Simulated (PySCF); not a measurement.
From one molecule to another.

First species: Dimethyldichlorosilane, C2H6Cl2Si.
SMILES: `C[Si](C)(Cl)Cl`

Second species: chloroketene, C2HClO.
SMILES with atom numbers: `[O:1]=[C:2]=[CH:3][Cl:4]` (hydrogens: H5 on C3)

Levels: B97-2/pcSseg-2 for dipole moment, HOMO energy, LUMO energy and HOMO–LUMO gap; PBE0-D3(BJ)/def2-TZVP for rotational constant A and rotational constant C. Geometries: PBE0-D3(BJ)/def2-TZVP. All species are isolated and taken at one optimised geometry, non-relativistic unless stated; the electronic structure was computed with PySCF and density fitting.

Values for the first species:

```
Dipole moment         : 2.54 D
HOMO energy           : -8.45 eV
LUMO energy           : 0.36 eV
HOMO–LUMO gap         : 8.81 eV
Rotational constant A : 2.580 GHz
Rotational constant C : 1.620 GHz
```

**Question.** Estimate the same properties for the second species, and the change in each.

**Answer.** 
```csv
property,first,second,second less first
dipole moment,2.54 D,1.24 D,-1.30 D
HOMO energy,-8.45 eV,-6.74 eV,+1.71 eV
LUMO energy,0.36 eV,-2.11 eV,-2.47 eV
HOMO–LUMO gap,8.81 eV,4.63 eV,-4.18 eV
rotational constant A,2.580 GHz,36.986 GHz,+34.406 GHz
rotational constant C,1.620 GHz,2.798 GHz,+1.178 GHz
```

On the first: A dipole of 2.54 D is allowed in C2v, and pure rotational transitions are dipole-allowed. The dipole equals about 8.5 × 10⁻³⁰ C·m (1 D = 3.33564 × 10⁻³⁰ C·m). Isolated species at its PBE0-D3(BJ)/def2-TZVP geometry, gas phase.

On the second: A dipole of 1.24 D is allowed in Cs, and pure rotational transitions are dipole-allowed. In atomic units the dipole is 0.49 e·bohr (1 au = 2.5417 D). Geometry: PBE0-D3(BJ)/def2-TZVP; no solvent, vibrations or thermal averaging.

Wall time of the runs with 5 to 11 atoms in the input: B97-2/pcSseg-2 NMR shielding (2 runs), 7.3 to 20 s each; PBE0-D3(BJ)/def2-TZVP geometry optimisation (2 runs), 28 to 99 s each. They ran on one thread of AMD EPYC 9R45 or Arm Neoverse V1. This isn't a like-for-like benchmark. The hosts were shared, so the times are rough.
